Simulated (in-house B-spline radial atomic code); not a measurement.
Atomic self-consistent-field run: Hs²⁺ (with a hole in an inner shell). Method: Dirac-Hartree-Fock, average of the jj configuration, Fermi nucleus of rms radius 5.96664 fm. Calculated with a radial B-spline atomic code at the basis-set limit.

In the input, a minus or plus after the letter marks the j = l - 1/2 or j = l + 1/2 subshell.

Command:
```bash
python run_scf.py task.json out
```
Settings (nuclear radius in fm, mass in u):
```
Z                108
configuration    1s2 2s2 2p-1 2p+4 3s2 3p6 3d10 4s2 4p6 4d10 4f14 5s2 5p6 5d10 5f14 6s1 6p6 6d6 7s2
hamiltonian      dirac
method           hf
spin_polarised   False
nucleus          fermi
rms_radius       5.96664
atomic_mass      269.13365
speed_of_light   137.035999084
```

Output (hartree, bohr):
```
 radial grid: 80 intervals, B-splines of order 8, outer radius 60 bohr

 iter        energy (Eh)    residual
    1      -41581.512506    4.06e+00
    2      -41584.725084    2.01e-01
    3      -41585.981587    8.59e-02
    4      -41586.021261    3.94e-02
    5      -41586.026137    5.47e-03
    6      -41586.026566    9.08e-04
    7      -41586.026579    4.36e-04
    8      -41586.026584    7.82e-05
    9      -41586.026584    6.67e-06
   10      -41586.026584    1.91e-06
   11      -41586.026584    1.88e-07

 total energy                    -41586.02658
 kinetic                           56378.9819
 electron-nucleus                -112362.3891
 electron-electron                 14397.3806

 first-order corrections (not in the total)
   Gaunt                            69.0237
   retardation                      -7.1910
   frequency dependence             -2.2373
   self-energy                      70.6157
   Uehling                         -23.3690
   Wichmann-Kroll                    1.4377
   recoil                            0.0476

 orbital      occ     eigenvalue          <r>       <r^2>       <1/r>       r_max    small
 1s1/2      2.000     -6444.1703    0.0105081 0.000159708     169.932     0.00581  1.88e-01
 2s1/2      2.000     -1304.5660    0.0430089  0.00226992     45.0709     0.03702  4.62e-02
 2p1/2      1.000     -1271.6531    0.0338849  0.00150141     45.2644     0.02478  4.64e-02
 2p3/2      4.000      -941.4516     0.046289  0.00261733     27.6618     0.03593  3.63e-02
 3s1/2      2.000      -352.3682     0.113045   0.0148135     16.0119      0.1057  1.63e-02
 3p1/2      2.000      -334.6886     0.104799   0.0130054     16.0884      0.0966  1.65e-02
 3p3/2      4.000      -255.3087     0.127057    0.018834     11.2682       0.118  1.33e-02
 3d3/2      4.000      -228.2252     0.108467   0.0138245     11.1622     0.08945  1.31e-02
 3d5/2      6.000      -214.0120     0.114619   0.0153123     10.4026     0.09485  1.25e-02
 4s1/2      2.000      -101.6300     0.242512   0.0666012     6.83212      0.2337  6.27e-03
 4p1/2      2.000       -93.0771     0.238289   0.0648724       6.763      0.2282  6.21e-03
 4p3/2      4.000       -70.4432     0.278264   0.0880751     5.16789      0.2673  5.07e-03
 4d3/2      4.000       -57.0732     0.269885   0.0839349      4.9978      0.2532  4.83e-03
 4d5/2      6.000       -53.2312     0.280915   0.0907089     4.72662      0.2637  4.58e-03
 4f5/2      6.000       -35.4432     0.260614   0.0784205     4.50268      0.2166  4.22e-03
 4f7/2      8.000       -34.3121     0.265869   0.0814609     4.39969      0.2211  4.11e-03
 5s1/2      2.000       -26.9418     0.486339     0.26459     3.10885      0.4689  2.26e-03
 5p1/2      2.000       -23.1362     0.495597    0.275962     3.01204      0.4744  2.17e-03
 5p3/2      4.000       -16.8704     0.574061    0.369728     2.41518       0.548  1.73e-03
 5d3/2      4.000       -11.1921     0.612169    0.424732     2.20737      0.5691  1.49e-03
 5d5/2      6.000       -10.2500     0.637039    0.459611     2.09783      0.5912  1.39e-03
 5f5/2      6.000        -3.4542     0.756703    0.666884     1.71306      0.6465  9.76e-04
 5f7/2      8.000        -3.2619     0.774487    0.698986     1.66945      0.6595  9.36e-04
 6s1/2      1.000        -5.6490      1.02097     1.16755     1.36293      0.9478  6.41e-04
 6p1/2      2.000        -4.1409      1.09007     1.33251     1.26028      0.9992  5.61e-04
 6p3/2      4.000        -2.8503      1.31493     1.93849    0.991523       1.185  3.80e-04
 6d3/2      2.400        -1.2592       1.6782     3.21492    0.767894       1.423  2.34e-04
 6d5/2      3.600        -1.1666      1.77592     3.59778    0.719181       1.501  2.06e-04
 7s1/2      2.000        -1.0447      2.42899      6.6139    0.538223       2.186  1.26e-04
```

Cost of the run: 3.3 s on 1 thread of Intel(R) Xeon(R) Platinum 8488C (shared host).

For the Dirac Hamiltonian the kinetic term is c α·p + (β - 1)c².
